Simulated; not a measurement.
Program: an electronic-structure code.

Input file:

```yaml
crystal:
  periodic: [false, false, false]
  atoms:
    - { symbol: Si, position_ang: [-0.9324, -0.0827, -0.3801] }
    - { symbol: "N", position_ang: [1.1439, -0.349, -0.0313] }
    - { symbol: C, position_ang: [1.6167, -1.5345, 0.6328] }
    - { symbol: "N", position_ang: [-0.3108, -0.25, -1.9114] }
    - { symbol: H, position_ang: [0.9047, -0.3857, -1.3526] }
    - { symbol: H, position_ang: [-1.4886, -1.2513, 0.3317] }
    - { symbol: Si, position_ang: [-1.6173, 1.9106, 0.5485] }
    - { symbol: H, position_ang: [1.6465, 0.4741, 0.2737] }
    - { symbol: H, position_ang: [2.6818, -1.7088, 0.4443] }
    - { symbol: H, position_ang: [1.4693, -1.4855, 1.7185] }
    - { symbol: H, position_ang: [1.0562, -2.3856, 0.2504] }
    - { symbol: H, position_ang: [-0.7378, -0.1748, -2.8201] }
    - { symbol: H, position_ang: [-2.6147, 2.5606, -0.3129] }
    - { symbol: H, position_ang: [-2.274, 1.7712, 1.8571] }
    - { symbol: H, position_ang: [-0.5435, 2.8914, 0.7514] }
magnetization:
  spin_polarized: true
basis:
  gaussian: { orbitals: STO-3G }
hamiltonian:
  xc: b3lyp
  dispersion: d4
md:
  timestep: 0.5
  n_steps: 25
  ensemble: npt_langevin
  temperature: 600.0
  initial_velocities: maxwell_boltzmann
  seed: 514460
  pressure: 1.0
```

Launched with:

```bash
$ dft run input.yaml --threads 1 --pin off --max-ram 2048MiB --backend cpu --events-out ev --progress --plain --runs-dir out
```

Q: Does this input run?

A: The program refused the input.

```
Error: invalid value for `basis.gaussian`: such a run doesn't read md.pressure; remove what it names
```

Run time: the B3LYP-D4/STO-3G dynamics run behind this (15 atoms in its input) lasted 0.03 s of wall time on one thread of Arm Neoverse N1. The host was shared, and the program was a development build.
